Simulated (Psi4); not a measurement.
IRb (SMILES [Rb][I]), singlet, at a GFN2-xTB geometry (such geometries of metal compounds can be far from the true shape) (core potentials on I, Rb).

Psi4 was given this input:
```
memory 2 GB

molecule {
0 1
Rb   -0.00000000   -0.00000000   -1.91534858
I     0.00000000    0.00000000    1.33713014
}

set {
  basis def2-tzvp
}

energy('m06')
print_variables()
```

Task: Predict the nuclear repulsion energy from M06/def2-TZVP (Psi4).

Result: 36.6074 Eh

Task: Give the number of basis functions at the level M06/def2-TZVP.

Result: 83

Task: What is the computed dipole moment (M06/def2-TZVP)?

Result: 11.75 D

Task: Predict the total energy from M06/def2-TZVP.

Result: -321.908385 Ha
